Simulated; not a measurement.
Values are calculated unless marked as measured or tabulated.
Problem. Species: Bk XII. Configuration: [Rn] (not the ground configuration). Code: a radial shooting solver on a logarithmic mesh with Libxc functionals. Model: Dirac Kohn-Sham, BLYP, spin-unpolarised, spherical densities, finite nucleus; Fermi nuclear charge, rms radius 5.82 fm (estimated from 0.836 A^(1/3) + 0.57 fm). Some entries of the table are withheld. Estimate them.

orbital  occ.  eigenvalue (eV)  <r^2> (bohr^2)
1s1/2       2        -131912.9       0.0002249
2s1/2       2        -25314.11        0.003282
2p1/2       2        -24494.61        0.002229
2p3/2       4        -19498.36        0.003388
3s1/2       2        -6654.824         0.02127
3p1/2       2        -6273.495         0.01897
3p3/2       4        -5106.304         0.02502
3d3/2       4        -4501.045         0.01865
3d5/2       6        -4271.755         0.02024
4s1/2       2        -1899.256         0.09740
4p1/2       2        -1723.161         0.09636
4p3/2       4        -1410.061          0.1226
4d3/2       4        -1129.995          0.1201
4d5/2       6        -1073.467          0.1282
4f5/2       6        -705.1101          0.1177
4f7/2       8        -689.6745          0.1215
5s1/2       2        -585.8439          0.3973
5p1/2       2              (1)          0.4230
5p3/2       4              (2)          0.5298
5d3/2       4        -324.1265             (3)
5d5/2       6        -311.2237             (4)
6s1/2       2              (5)           1.517
6p1/2       2              (6)           1.706
5f5/2       0        -187.4552          0.9620
5f7/2       0        -184.9663          0.9874
6p3/2       4              (7)           2.084
7s1/2       0        -116.0318           4.793

Solution. 
(1) 5p1/2 eigenvalue (eV): -513.7007
(2) 5p3/2 eigenvalue (eV): -432.0640
(3) 5d3/2 <r^2> (bohr^2): 0.6239
(4) 5d5/2 <r^2> (bohr^2): 0.6622
(5) 6s1/2 eigenvalue (eV): -223.7664
(6) 6p1/2 eigenvalue (eV): -197.2507
(7) 6p3/2 eigenvalue (eV): -175.5570

The calculation behind this took 0.24 s (wall time) on one thread (processor not recorded).
